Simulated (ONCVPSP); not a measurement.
PBE ONCV dataset for neptunium, scalar-relativistic all-electron reference.

Input for ONCVPSP 4.0.1:

```
# ATOM AND REFERENCE CONFIGURATION
# atsym  z   nc   nv     iexc    psfile
  Np 93.00   13    5        4      upf
#
#   n    l    f
    1    0    2.00
    2    0    2.00
    2    1    6.00
    3    0    2.00
    3    1    6.00
    3    2   10.00
    4    0    2.00
    4    1    6.00
    4    2   10.00
    4    3   14.00
    5    0    2.00
    5    1    6.00
    5    2   10.00
    5    3    4.00
    6    0    2.00
    6    1    6.00
    6    2    1.00
    7    0    2.00
#
# PSEUDOPOTENTIAL AND OPTIMIZATION
# lmax
    3
#
#   l,   rc,      ep,       ncon, nbas, qcut
    0    2.70    0.00    4    8    5.70
    1    2.95    0.00    5   10    4.30
    2    2.75    0.00    3    6    3.70
    3    1.65    0.00    3    7   10.70
#
# LOCAL POTENTIAL
# lloc, lpopt,  rc(5),   dvloc0
    4    4    1.55    0.00
#
# VANDERBILT-KLEINMAN-BYLANDER PROJECTORs
# l, nproj, debl
    0    2    1.10
    1    2    1.70
    2    2    2.10
    3    2    0.70
#
# MODEL CORE CHARGE
# icmod, fcfact, rcfact
    0    0.00    0.00
#
# LOG DERIVATIVE ANALYSIS
# epsh1, epsh2, depsh
   -3.00    5.00    0.02
#
# OUTPUT GRID
# rlmax, drl
    6.00    0.01
#
# TEST CONFIGURATIONS
# ncnf
    4
# nvcnf
#   n    l    f
    5
    5    3    4.00
    6    0    2.00
    6    1    6.00
    6    2    1.00
    7    0    1.00
#
    5
    5    3    4.00
    6    0    2.00
    6    1    6.00
    6    2    1.00
    7    0    0.00
#
    5
    5    3    4.00
    6    0    2.00
    6    1    6.00
    6    2    0.00
    7    0    0.00
#
    5
    5    3    3.00
    6    0    2.00
    6    1    6.00
    6    2    1.00
    7    0    2.00
#
```

Command:

```bash
oncvpsp.x < Np.dat > Np.out
```

The program printed (shortened: citation, most of the input echo, consistency checks and plot data are left out):

```
ONCVPSP  (Optimized Norm-Conservinng Vanderbilt PSeudopotential)
scalar-relativistic version 4.0.1

#   n    l    f        energy (Ha)
    1    0    2.00    -4.3816309E+03
    2    0    2.00    -8.2267237E+02
    2    1    6.00    -6.8029613E+02
    3    0    2.00    -2.0848535E+02
    3    1    6.00    -1.6909426E+02
    3    2   10.00    -1.3563602E+02
    4    0    2.00    -5.3512785E+01
    4    1    6.00    -4.0659706E+01
    4    2   10.00    -2.7965840E+01
    4    3   14.00    -1.4582761E+01
    5    0    2.00    -1.1980309E+01
    5    1    6.00    -7.9879613E+00
    5    2   10.00    -3.8460872E+00
    5    3    4.00    -1.5698419E-01
    6    0    2.00    -1.8358527E+00
    6    1    6.00    -8.8170864E-01
    6    2    1.00    -8.3169399E-02
    7    0    2.00    -1.5818048E-01

Reference configufation results
  iterations    30
  all-electron total energy (Ha)   -2.87673246D+04

Begin loop to  construct optimized pseudo wave functions
and semi-local pseudopoentials for all angular momenta

Calculating optimized projector #   1

 for l=   0

    Fraction of norm inside rc  0.988423
    Optimizing pswf for qcut=   5.70 a_B^-1,  ecut=  16.26 Ha
    Residual kinetic energy error=  1.41D-08 Ha

    Energy error per electron        Cutoff
         Ha          eV             Ha
         0.01000     0.27211        5.76
         0.00100     0.02721        8.64
         0.00010     0.00272       10.78
         0.00001     0.00027       12.53

Calculating optimized projector #   2

 for l=   0

    Fraction of norm inside rc  0.151854
    Optimizing pswf for qcut=   5.70 a_B^-1,  ecut=  16.26 Ha
    Residual kinetic energy error=  4.08D-08 Ha

    Energy error per electron        Cutoff
         Ha          eV             Ha
         0.01000     0.27211        4.50
         0.00100     0.02721        8.52
         0.00010     0.00272       11.01
         0.00001     0.00027       12.88

   Wellstate for l =  1  n =  8
     eigenvalue =   0.8183
     asymptotic potential =   1.3183
     half-point radius =  5.5882

Calculating optimized projector #   1

 for l=   1

    Fraction of norm inside rc  0.958162
    Optimizing pswf for qcut=   4.29 a_B^-1,  ecut=   9.22 Ha
    Residual kinetic energy error=  3.73D-06 Ha

    Energy error per electron        Cutoff
         Ha          eV             Ha
         0.01000     0.27211        3.81
         0.00100     0.02721        4.97
         0.00010     0.00272        5.92
         0.00001     0.00027        7.54

Calculating optimized projector #   2

 for l=   1

    Fraction of norm inside rc  0.224550
    Optimizing pswf for qcut=   4.29 a_B^-1,  ecut=   9.22 Ha
    Residual kinetic energy error=  5.28D-05 Ha

    Energy error per electron        Cutoff
         Ha          eV             Ha
         0.01000     0.27211        3.71
         0.00100     0.02721        5.07
         0.00010     0.00272        8.39
         0.00001     0.00027       27.69

   Wellstate for l =  2  n =  8
     eigenvalue =   2.0168
     asymptotic potential =   2.5168
     half-point radius =  4.4692

Calculating optimized projector #   1

 for l=   2

    Fraction of norm inside rc  0.437359
    Optimizing pswf for qcut=   3.70 a_B^-1,  ecut=   6.86 Ha
    Residual kinetic energy error=  1.23D-05 Ha

    Energy error per electron        Cutoff
         Ha          eV             Ha
         0.01000     0.27211        3.50
         0.00100     0.02721        4.86
         0.00010     0.00272        5.99
         0.00001     0.00027        7.52

Calculating optimized projector #   2

 for l=   2

    Fraction of norm inside rc  0.215217
    Optimizing pswf for qcut=   3.70 a_B^-1,  ecut=   6.86 Ha
    Residual kinetic energy error=  7.27D-05 Ha

    Energy error per electron        Cutoff
         Ha          eV             Ha
         0.01000     0.27211        4.95
         0.00100     0.02721        5.73
         0.00010     0.00272        7.37
         0.00001     0.00027       17.82

   Wellstate for l =  3  n =  6
     eigenvalue =   0.5430
     asymptotic potential =   1.0430
     half-point radius =  5.3407

Calculating optimized projector #   1

 for l=   3

    Fraction of norm inside rc  0.725074
    Optimizing pswf for qcut=  10.70 a_B^-1,  ecut=  57.26 Ha
    Residual kinetic energy error=  3.42D-07 Ha

    Energy error per electron        Cutoff
         Ha          eV             Ha
         0.01000     0.27211       35.10
         0.00100     0.02721       41.74
         0.00010     0.00272       47.22
         0.00001     0.00027       51.47

Calculating optimized projector #   2

 for l=   3

    Fraction of norm inside rc  0.071438
    Optimizing pswf for qcut=  10.70 a_B^-1,  ecut=  57.26 Ha
    Residual kinetic energy error=  8.39D-08 Ha

    Energy error per electron        Cutoff
         Ha          eV             Ha
         0.01000     0.27211       29.40
         0.00100     0.02721       37.75
         0.00010     0.00272       44.33
         0.00001     0.00027       49.54

Construct Vanderbilt / Kleinmman-Bylander projectors

B matrix Hermiticity error, ll=   0
   1   2    1.6740E-04

  Orthonormal projector coefficients  5.7477E+00  1.2212E+00

B matrix Hermiticity error, ll=   1
   1   2   -1.6340E-04

  Orthonormal projector coefficients  4.1810E+00  7.0029E-01

B matrix Hermiticity error, ll=   2
   1   2   -1.2868E-04

  Orthonormal projector coefficients  3.5150E+00  4.5981E-01

B matrix Hermiticity error, ll=   3
   1   2    9.2161E-05

  Orthonormal projector coefficients -8.1884E+00 -1.9493E+00

Pseudoatom total energy  -61.221019

Diagnostic tests using Vanderbilt-Kleinman-Bylander pseudopotentials
  1 or more projectors used as specified by nproj input data

   l    rcore       rmatch      e in        delta e   norm test  slope test

   0   2.7105332   2.7928309  -1.8358527   0.0000007   1.0001592   1.0001452
   0   2.7105332   2.7928309  -0.1581805   0.0000004   1.0000200   1.0000160

   1   2.9649983   3.0550221  -0.8817086   0.0000002   1.0000891   1.0000870
   1   2.9649983   3.0550221   0.8182914   0.0000069   1.0001109   1.0001109

   2   2.7596162   2.8434041  -0.0831694   0.0000004   1.0000252   1.0000284
   2   2.7596162   2.8434041   2.0168306   0.0000597   1.0001720   1.0001720

   3   1.6596645   1.7100556  -0.1569842  -0.0000076   1.0001725   1.0001455
   3   1.6596645   1.7100556   0.5430158  -0.0000056   1.0003409   1.0003409

 Testing for bound ghosts
   n   l    E NL Schr. Eq   E Basis Diag.   E Cutoff

   1   0       -1.835852       -1.835850     36.21
   2   0       -0.158180       -0.152220     36.21

   2   1       -0.881708       -0.881708     57.15

   3   2       -0.083169       -0.080139     24.08

   4   3       -0.156992       -0.154764    107.55

 Testing for highly-localized positive-energy ghosts
       l    <radius>/rc     E Basis Diag.   E Cutoff

       0        0.860769        2.643610     36.21  WARNING - GHOST(+)

Test configuration 0

   n   l     f        eae           eps        diff
   1   0  2.0000-4381.63090390
   2   0  2.0000 -822.67236553
   2   1  6.0000 -680.29612581
   3   0  2.0000 -208.48534622
   3   1  6.0000 -169.09426325
   3   2 10.0000 -135.63601711
   4   0  2.0000  -53.51278466
   4   1  6.0000  -40.65970604
   4   2 10.0000  -27.96584049
   4   3 14.0000  -14.58276134
   5   0  2.0000  -11.98030873
   5   1  6.0000   -7.98796134
   5   2 10.0000   -3.84608723
   5   3  4.0000   -0.15698419   -0.15699175   -7.56D-06
   6   0  2.0000   -1.83585275   -1.83585207    6.82D-07
   6   1  6.0000   -0.88170864   -0.88170848    1.57D-07
   6   2  1.0000   -0.08316940   -0.08316901    3.85D-07
   7   0  2.0000   -0.15818048   -0.15818010    3.80D-07

    Total energies and differences
      AE_ref= -2.87673246D+04  AE_tst= -2.87673246D+04  dif=  0.00D+00
      PS_ref= -6.12210189D+01  PS_tst= -6.12210189D+01  dif= -3.34D-13
      PSP excitation error=  3.34D-13

Test configuration 1

   n   l     f        eae           eps        diff
   1   0  2.0000-4381.85835401
   2   0  2.0000 -822.89883156
   2   1  6.0000 -680.52260873
   3   0  2.0000 -208.71143963
   3   1  6.0000 -169.32035813
   3   2 10.0000 -135.86209176
   4   0  2.0000  -53.73897273
   4   1  6.0000  -40.88589507
   4   2 10.0000  -28.19201030
   4   3 14.0000  -14.80889190
   5   0  2.0000  -12.20643579
   5   1  6.0000   -8.21412861
   5   2 10.0000   -4.07228934
   5   3  4.0000   -0.38282023   -0.38326809   -4.48D-04
   6   0  2.0000   -2.06291739   -2.06314533   -2.28D-04
   6   1  6.0000   -1.10859206   -1.10845473    1.37D-04
   6   2  1.0000   -0.29015956   -0.29001448    1.45D-04
   7   0  1.0000   -0.34711395   -0.34712346   -9.51D-06

    Total energies and differences
      AE_ref= -2.87673246D+04  AE_tst= -2.87670741D+04  dif=  2.51D-01
      PS_ref= -6.12210189D+01  PS_tst= -6.09703458D+01  dif=  2.51D-01
      PSP excitation error= -1.53D-04

Test configuration 2

   n   l     f        eae           eps        diff
   1   0  2.0000-4382.12256016
   2   0  2.0000 -823.16167157
   2   1  6.0000 -680.78547106
   3   0  2.0000 -208.97361063
   3   1  6.0000 -169.58252759
   3   2 10.0000 -136.12425384
   4   0  2.0000  -54.00122133
   4   1  6.0000  -41.14813707
   4   2 10.0000  -28.45422147
   4   3 14.0000  -15.07103630
   5   0  2.0000  -12.46844415
   5   1  6.0000   -8.47615706
   5   2 10.0000   -4.33432583
   5   3  4.0000   -0.64332015   -0.64432935   -1.01D-03
   6   0  2.0000   -2.32545404   -2.32589045   -4.36D-04
   6   1  6.0000   -1.36909392   -1.36873792    3.56D-04
   6   2  1.0000   -0.52595342   -0.52553447    4.19D-04

    Total energies and differences
      AE_ref= -2.87673246D+04  AE_tst= -2.87666238D+04  dif=  7.01D-01
      PS_ref= -6.12210189D+01  PS_tst= -6.05197813D+01  dif=  7.01D-01
      PSP excitation error= -3.81D-04

Test configuration 3

psatom: WARNING lschvkbb convergence error n,l,iter=   3   2   4
ea(ii),et,emin,emax -9.052632E-02 -9.957895E-02 -9.957895E-02 -9.957895E-02
run_config: WARNING for fully non-local PS atom, stg. 1
 WARNING no output for configuration 4

Test configuration 4

   n   l     f        eae           eps        diff
   1   0  2.0000-4382.08066183
   2   0  2.0000 -823.13238198
   2   1  6.0000 -680.75544450
   3   0  2.0000 -208.95700201
   3   1  6.0000 -169.56586286
   3   2 10.0000 -136.10713761
   4   0  2.0000  -53.98182841
   4   1  6.0000  -41.12824143
   4   2 10.0000  -28.43432290
   4   3 14.0000  -15.05251387
   5   0  2.0000  -12.44490814
   5   1  6.0000   -8.44814504
   5   2 10.0000   -4.29672791
   5   3  3.0000   -0.56023537   -0.55452570    5.71D-03
   6   0  2.0000   -2.22929296   -2.23600066   -6.71D-03
   6   1  6.0000   -1.24233403   -1.24515298   -2.82D-03
   6   2  1.0000   -0.36256154   -0.36118796    1.37D-03
   7   0  2.0000   -0.39196863   -0.39238686   -4.18D-04

    Total energies and differences
      AE_ref= -2.87673246D+04  AE_tst= -2.87669719D+04  dif=  3.53D-01
      PS_ref= -6.12210189D+01  PS_tst= -6.08727167D+01  dif=  3.48D-01
      PSP excitation error=  4.37D-03
```

The run took about 7.1 s on one core of a shared server CPU.
